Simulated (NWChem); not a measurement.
```tsv
	SMILES	formula	geometry optimised at
A	[F][Al]([F])[CH3]	CH3AlF2	PBE0/def2-SVP
B	[Ga]([Cl])([CH3])[NH2]	CH5ClGaN	PBE0/def2-SVP
C	CB(N)Cl	CH5BClN	PBE0/def2-SVP
D	[CH3][In]([Cl])[NH2]	CH5ClInN	PBE0/def2-SVP
```

Q: Rank by vertical ionisation energy (ΔSCF), lowest first, as NWChem gives it at CAM-B3LYP/def2-SVP; def2 core potentials past Kr. Flexible species stand in one conformer each, which need not be the lowest.

A: D (9.31 eV), B (9.72 eV), C (10.50 eV), A (11.95 eV)
